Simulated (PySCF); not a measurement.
H5ClGaNO2, singlet, geometry from GFN2-xTB (such geometries of metal compounds can be far from the true shape); CASSCF(10,8)/STO-3G run with PySCF.

PySCF was given this input:
```python
from pyscf import gto, scf, mcscf
import numpy

mol = gto.M(
    atom='''
Ga   -0.20498620    0.02780058    0.09533582
Cl    1.73530240    0.70364888    0.52113486
O    -0.86459157   -1.26734205    1.08843750
H    -0.72949161   -1.34762690    2.02800577
O    -1.33734602    1.16785233   -0.62363647
H    -1.38574854    2.09253539   -0.39970606
N    -0.31057376   -1.21609165   -1.63814074
H    -1.31835456   -1.36742347   -1.60491071
H     0.15498207   -2.11694116   -1.56517248
H    -0.07743896   -0.77583380   -2.52434276
''',
    basis='sto-3g',
    verbose=4,
)

mf = scf.RHF(mol)
mf.kernel()
mc = mcscf.CASSCF(mf, 8, 10)
mc.fix_spin_(ss=0.0)
mc.kernel()
occ = numpy.linalg.eigvalsh(mc.fcisolver.make_rdm1(mc.ci, mc.ncas, mc.nelecas))[::-1]
ss = mc.fcisolver.spin_square(mc.ci, mc.ncas, mc.nelecas)[0]
print('natural occupations', occ.round(4), ' <S^2>', round(ss, 4))
```

The log (banner, timings and long lists left out):

```
PySCF version 2.14.0

[INPUT] verbose = 4
[INPUT] num. atoms = 10
[INPUT] num. electrons = 76
[INPUT] charge = 0
[INPUT] spin (= nelec alpha-beta = 2S) = 0
[INPUT] symmetry False subgroup None
[INPUT] Mole.unit = angstrom
[INPUT] Symbol           X                Y                Z      unit          X                Y                Z       unit  Magmom
[...]
nuclear repulsion = 507.735892930179
number of shells = 27
number of NR pGTOs = 141
number of NR cGTOs = 47
basis = sto-3g
ecp = {}

******** <class 'pyscf.scf.hf.RHF'> ********
method = RHF
initial guess = minao
damping factor = 0
level_shift factor = 0
DIIS = <class 'pyscf.scf.diis.CDIIS'>
diis_start_cycle = 1
diis_space = 8
diis_damp = 0
SCF conv_tol = 1e-09
SCF conv_tol_grad = None
SCF max_cycles = 50
direct_scf = True
direct_scf_tol = 1e-13
Set gradient conv threshold to 3.16228e-05
Initial guess from minao.
init E= -2557.46262739683
[...]
cycle= 1 E= -2559.69804604393  delta_E= -2.24  |g|= 0.699  |ddm|= 3.67
[...]
cycle= 2 E= -2559.89680321501  delta_E= -0.199  |g|= 0.164  |ddm|= 1.31
[...]
cycle= 3 E= -2559.90989792107  delta_E= -0.0131  |g|= 0.0476  |ddm|= 0.356
[...]
cycle= 4 E= -2559.91108618528  delta_E= -0.00119  |g|= 0.0113  |ddm|= 0.105
[...]
cycle= 5 E= -2559.91118989222  delta_E= -0.000104  |g|= 0.00294  |ddm|= 0.0383
[...]
cycle= 6 E= -2559.91120014314  delta_E= -1.03e-05  |g|= 0.00132  |ddm|= 0.0116
[...]
cycle= 7 E= -2559.91120274726  delta_E= -2.6e-06  |g|= 0.000461  |ddm|= 0.00728
[...]
cycle= 8 E= -2559.91120308919  delta_E= -3.42e-07  |g|= 8.95e-05  |ddm|= 0.00313
[...]
cycle= 9 E= -2559.91120310097  delta_E= -1.18e-08  |g|= 3.07e-05  |ddm|= 0.000504
[...]
cycle= 10 E= -2559.91120310263  delta_E= -1.66e-09  |g|= 9.84e-06  |ddm|= 0.000197
[...]
cycle= 11 E= -2559.91120310282  delta_E= -1.94e-10  |g|= 3.29e-06  |ddm|= 6.9e-05
[...]
Extra cycle  E= -2559.91120310283  delta_E= -9.09e-13  |g|= 1.98e-06  |ddm|= 1.11e-05
converged SCF energy = -2559.91120310283

******** <class 'pyscf.mcscf.mc1step.CASSCF'> ********
CAS (5e+5e, 8o), ncore = 33, nvir = 6
max_cycle_macro = 50
max_cycle_micro = 4
conv_tol = 1e-07
conv_tol_grad = None
orbital rotation max_stepsize = 0.02
orbital rotation threshold for CI restart = 0.01
augmented hessian ah_max_cycle = 30
augmented hessian ah_conv_tol = 1e-12
augmented hessian ah_linear dependence = 1e-14
augmented hessian ah_level shift = 1e-08
augmented hessian ah_start_tol = 2.5
augmented hessian ah_start_cycle = 3
[...]
CASCI E = -2559.91628437756  S^2 = 0.0000000
[...]
macro iter  40 (  7 JK    2 micro), CASSCF E = -2559.93858018619  dE = -1.09044904e-03  S^2 = 0.0000000
               |grad[o]|=0.0207  |grad[c]|=0.131  |ddm|=0.00151  |maxRot[o]|=0.064
macro iter  41 (  7 JK    2 micro), CASSCF E = -2559.93962939749  dE = -1.04921130e-03  S^2 = 0.0000000
               |grad[o]|=0.0244  |grad[c]|=0.122  |ddm|=0.00119  |maxRot[o]|=0.0669
macro iter  42 (  7 JK    2 micro), CASSCF E = -2559.94053897046  dE = -9.09572976e-04  S^2 = 0.0000000
               |grad[o]|=0.0282  |grad[c]|=0.0674  |ddm|=0.00102  |maxRot[o]|=0.0617
macro iter  43 ( 16 JK    4 micro), CASSCF E = -2559.93981011574  dE =  7.28854718e-04  S^2 = 0.0000000
               |grad[o]|=0.0452  |grad[c]|=0.279  |ddm|=0.00286  |maxRot[o]|=0.107
macro iter  44 ( 21 JK    4 micro), CASSCF E = -2559.94003988768  dE = -2.29771937e-04  S^2 = 0.0000000
               |grad[o]|=0.147  |grad[c]|=0.00863  |ddm|=0.000247  |maxRot[o]|=0.0107
macro iter  45 ( 12 JK    3 micro), CASSCF E = -2559.93994922855  dE =  9.06591276e-05  S^2 = 0.0000000
               |grad[o]|=0.0859  |grad[c]|=0.0035  |ddm|=0.000107  |maxRot[o]|=0.0178
macro iter  46 ( 21 JK    4 micro), CASSCF E = -2559.94007814847  dE = -1.28919916e-04  S^2 = 0.0000000
               |grad[o]|=0.106  |grad[c]|=0.00356  |ddm|=0.000118  |maxRot[o]|=0.00797
macro iter  47 ( 21 JK    4 micro), CASSCF E = -2559.94019275332  dE = -1.14604848e-04  S^2 = 0.0000000
               |grad[o]|=0.0865  |grad[c]|=0.00808  |ddm|=0.000157  |maxRot[o]|=0.00865
macro iter  48 ( 21 JK    4 micro), CASSCF E = -2559.93937718162  dE =  8.15571703e-04  S^2 = 0.0000000
               |grad[o]|=0.0608  |grad[c]|=0.0574  |ddm|=0.000278  |maxRot[o]|=0.0803
macro iter  49 ( 21 JK    4 micro), CASSCF E = -2559.93958896007  dE = -2.11778455e-04  S^2 = 0.0000000
               |grad[o]|=0.166  |grad[c]|=0.00463  |ddm|=0.000223  |maxRot[o]|=0.0191
macro iter  50 ( 21 JK    4 micro), CASSCF E = -2559.93975521468  dE = -1.66254611e-04  S^2 = 0.0000000
               |grad[o]|=0.124  |grad[c]|=0.0118  |ddm|=0.000155  |maxRot[o]|=0.0174
1-step CASSCF not converged,  50 macro (844 JK 179 micro) steps
CASSCF canonicalization
Density matrix diagonal elements [1.99953813 1.99942896 1.97704265 1.97956526 1.98791273 0.01572792
 0.03228286 0.0085015 ]
CASSCF energy = -2559.93975521468
CASCI E = -2559.93975521468  E(CI) = -672.876689325359  S^2 = 0.0000000
natural occupations [2.     2.     1.9934 1.9806 1.976  0.03   0.0135 0.0065]  <S^2> 0.0
```

The run did not converge; its last values are not results.
